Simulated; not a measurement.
[Al(NMe2)H3]- (C2H9AlN⁻). Charge -1, multiplicity 1. Geometry PBE-D4/def2-SVPD.

```xyz
13

Al    1.145   -1.118   -0.762
N     0.025    0.256   -0.065
C     0.196    0.750    1.270
C    -1.317    0.429   -0.538
H    -0.062    1.843    1.356
H     1.249    0.630    1.598
H    -0.452    0.230    2.037
H    -1.413    0.067   -1.582
H    -2.093   -0.119    0.075
H    -1.637    1.508   -0.526
H     2.685   -0.756   -0.288
H     0.945   -1.106   -2.401
H     0.730   -2.615   -0.174
```

At PBE-D4/def2-TZVPD the highest occupied level of the charge -1 singlet lies above zero (up to 0.08 eV). By energy differences its removal costs 2.76 eV (vertical, to the charge 0 doublet, at PBE-D4/def2-TZVPD); a positive level beside a positive removal energy at the same level points to self-interaction error.

Task: Estimate the orbital energies around the gap (eV) with PBE-D4/def2-TZVPD, r2SCAN-D4/def2-TZVPD, B97M-V/def2-TZVPD, PBE0-D4/def2-SVPD, ωB97M-V/def2-TZVPD.

Result: 
```tsv
orbital	PBE-D4/def2-TZVPD	r2SCAN-D4/def2-TZVPD	B97M-V/def2-TZVPD	PBE0-D4/def2-SVPD	ωB97M-V/def2-TZVPD
HOMO−13	-62.44	-64.28	-65.64	-67.43	-69.82
HOMO−12	-17.33	-18.45	-19.04	-19.82	-22.75
HOMO−11	-12.91	-13.78	-14.10	-15.04	-17.90
HOMO−10	-10.34	-11.09	-11.46	-12.26	-15.10
HOMO−9	-7.03	-7.43	-7.57	-8.70	-11.28
HOMO−8	-6.45	-6.81	-6.94	-8.03	-10.61
HOMO−7	-6.41	-6.80	-6.94	-8.01	-10.39
HOMO−6	-4.96	-5.30	-5.42	-6.41	-8.83
HOMO−5	-4.41	-4.71	-4.89	-5.83	-8.34
HOMO−4	-4.35	-4.64	-4.77	-5.76	-8.19
HOMO−3	-2.51	-2.78	-3.00	-3.79	-6.13
HOMO−2	-1.45	-1.72	-1.86	-2.60	-4.94
HOMO−1	-1.44	-1.71	-1.84	-2.58	-4.88
HOMO	0.08	-0.10	-0.32	-1.06	-3.37
LUMO	3.00	3.68	3.03	3.97	4.15
LUMO+1	3.67	4.39	3.73	4.63	4.59
LUMO+2	3.70	4.53	3.75	4.94	4.81
LUMO+3	4.25	4.93	4.33	5.43	5.53
LUMO+4	4.51	5.28	4.57	5.80	5.77
LUMO+5	4.63	5.43	4.69	5.88	5.81
```

Wall time of the runs with 13 atoms in the input: PBE0-D4/def2-SVPD single point, 1.5 s; PBE-D4/def2-TZVPD single point, 2 s; r2SCAN-D4/def2-TZVPD single point, 3.8 s; B97M-V/def2-TZVPD single point, 8.5 s; wB97M-V/def2-TZVPD single point, 8.5 s. They ran on 4 threads of Arm Neoverse V2. Launch command: `dft run in.yaml --threads 4 --pin off --events-out ev --progress --plain --max-ram 3916MiB`. Each time covers all that its run computed. The hosts were shared with other jobs. The program was a development build.
